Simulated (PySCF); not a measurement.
2,3,3,3-tetrafluoropropene, C₃H₂F₄.
Z-matrix (Å and degrees, PBE0-D3(BJ)/def2-SVP geometry), rows numbered from 1:
```
C 
C   1  1.3246
F   2  1.3262  1  123.39
C   2  1.5067  1  125.42  3   179.89
F   4  1.3325  2  110.66  1  -119.93
F   4  1.3318  2  110.76  1   120.87
F   4  1.3303  2  111.09  1     0.37
H   1  1.0909  2  120.30  3    -0.06
H   1  1.0889  2  119.88  3  -180.00
```

The closed-shell ground state was solved at several levels (PySCF, density fitting, gas phase, non-relativistic).

```json
{"level": "PBE0/pcSseg-2", "basis functions": "280", "HOMO (eV)": "-8.55", "LUMO (eV)": "-0.81", "gap (eV)": "7.74", "dipole (D)": "2.11"}
{"level": "wB97X-D/def2-SVPD", "basis functions": "168", "HOMO (eV)": "-10.51", "LUMO (eV)": "0.99", "gap (eV)": "11.50", "dipole (D)": "2.22"}
{"level": "PBE0/pcSseg-1", "basis functions": "129", "HOMO (eV)": "-8.52", "LUMO (eV)": "-0.69", "gap (eV)": "7.83", "dipole (D)": "2.04"}
```

Q: Estimate the row for B3LYP/pcJ-1, a basis of 209 functions; the other rows only guide the guess.

A: HOMO -8.27 eV, LUMO -0.94 eV, gap 7.33 eV, dipole 2.05 D.

Q: Over all these levels, which gives the widest orbital gap and which the narrowest?

A: wB97X-D/def2-SVPD (range-separated hybrid) has the widest, 11.50 eV, and B3LYP/pcJ-1 (global hybrid, 20 % exact exchange) the narrowest, 7.33 eV. Functional and basis both differ between the two, so the spread mixes both effects.

Q: How far do the dipole and the HOMO energy spread over the levels?

A: The dipole runs from 2.04 to 2.22 D (mean 2.11 D) and the HOMO from -10.51 to -8.27 eV.

Wall time of the runs with 9 atoms in the input: PBE0/pcSseg-1 NMR shielding, 10 s; PBE0/pcSseg-2 NMR shielding, 33 s; TDDFT wB97X-D/def2-SVPD, 34 s; B3LYP/pcJ-1 indirect spin-spin coupling, 50 s. They ran on one thread (processor not recorded). Each time covers all that its run computed.
